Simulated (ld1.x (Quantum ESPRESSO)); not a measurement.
# Pseudopotential generation for promethium (Pm): TM, PBE, fully relativistic.

ld1.x (Quantum ESPRESSO) 7.5 was run on this input:

```
&input
   title='Pm', zed=61., rel=2, dft='PBE', iswitch=3,
   config='[Xe] 4f5 5d0 6s1 6p0', rel_dist='average',
   nld=7, rlderiv=3.80, eminld=-6.0, emaxld=5.0, deld=0.02
 /
 &inputp
   pseudotype=2, tm=.true., lloc=1,
   nlcc=.false.,
   file_pseudopw='Pm.UPF', file_wfcaegen='ae.wfc', file_wfcncgen='nc.wfc', file_beta='beta', file_chi='chi'
 /
4
5S  1  0   2.00   0.00  1.85  1.85  0.0
5D  3  2   0.00   0.00  3.50  3.50  0.0
4F  4  3   5.00   0.00  0.85  0.85  0.0
5P  2  1   6.00   0.00  1.85  1.85  0.0
 &test
   configts(1)='4f5 5s2 5p6 5d0 6s1 6p0'
 /
```

Command:

```bash
ld1.x < Pm.in > Pm.out
```

The program printed (shortened: banner, matrices, multipoles, cross overlaps and the repeated all-electron block are left out):

```
[... start of the log left out ...]
      Generating local pot.: lloc=1, j= 0.50, matching radius rcloc =   1.8500

      Generating local pot.: lloc=1, j= 1.50, matching radius rcloc =   1.8500

     Fully relativistic calculation: |psi|^2

     Wfc 5S LC norm =  0.99977026 SC norm =  0.00022974 missing  0.00000000

     Wfc 5D LC norm =  0.99993878 SC norm =  0.00006119 missing  0.00000003

     Wfc 5D LC norm =  0.99994163 SC norm =  0.00005674 missing  0.00000163

     Wfc 4F LC norm =  0.99959473 SC norm =  0.00040527 missing  0.00000000

     Wfc 4F LC norm =  0.99960331 SC norm =  0.00039661 missing  0.00000008

      Wfc   5S  rcut= 1.848  Using Troullier-Martins method

      Wfc   5D  rcut= 3.540  Using Troullier-Martins method

      Wfc   5D  rcut= 3.540  Using Troullier-Martins method

      Wfc   4F  rcut= 0.851  Using Troullier-Martins method

      Wfc   4F  rcut= 0.851  Using Troullier-Martins method

     ------------------- End of pseudopotential generation -------------------

     Computing logarithmic derivative in   3.79201

 %%%%%%%%%%%%%%%%%%%%%%%%%%%%%%%%%%%%%%%%%%%%%%%%%%%%%%%%%%%%%%%%%%%%%%%%%%%%%%
     Error in routine run_pseudo (1):
     Errors in PS-KS equation
 %%%%%%%%%%%%%%%%%%%%%%%%%%%%%%%%%%%%%%%%%%%%%%%%%%%%%%%%%%%%%%%%%%%%%%%%%%%%%%

     stopping ...
```

The run stopped because the pseudo-atom solver did not find the valence states with the expected number of nodes, which is the usual sign of a ghost state.

The run took about 0.76 s on one core of a shared server CPU.
